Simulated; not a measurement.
The same substitution along the group B, Ga, In.

Gas-phase electronic energies from the program, PBE0-D4/def2-TZVP geometries. CBS: MP2 limit from def2 TZ/QZ plus the TZ coupled-cluster correction, frozen cores. This one scheme is used for every species. Functionals use def2-TZVPP. B3LYP here is the variant with VWN-RPA as its local correlation; programs differ in this. def2 core potentials past Kr. For Ga, In outer-core shells are correlated without core-valence functions, which leaves a few kJ/mol of doubt a bond. Scalar relativity is left out up to krypton. One conformer a species, not always the lowest.

```json
{"reaction": "`CCB(F)S` + `CCO` → `CCOCC` + `FBS`", "CCSD(T)/CBS(def2) (kcal/mol)": "?"}
{"reaction": "`C[CH2][Ga]([F])[SH]` + `CCO` → `CCOCC` + `[F][GaH][SH]`", "CCSD(T)/CBS(def2) (kcal/mol)": "15.6"}
{"reaction": "`C[CH2][In]([F])[SH]` + `CCO` → `CCOCC` + `[F][InH][SH]`", "CCSD(T)/CBS(def2) (kcal/mol)": "12.8"}
```

Fill in the missing values. (Best estimate.)

Computed: `CCB(F)S` + `CCO` → `CCOCC` + `FBS`: +17.7 kcal/mol.

Largest T1 diagnostic: 0.016, for `[F][InH][SH]`.

Wall-clock times of runs on species here (5 to 15 atoms): PBE0-D4/def2-TZVPP single point (8 runs), 0.65 to 7 s each; PBE0-D4/def2-TZVP vibrational analysis (8 runs), 15 s to 6.2 min each. They ran on 2 to 4 threads of various AMD EPYC, Arm Neoverse and Intel Xeon processors (where recorded). Some hosts were shared with other jobs. The program was a development build.
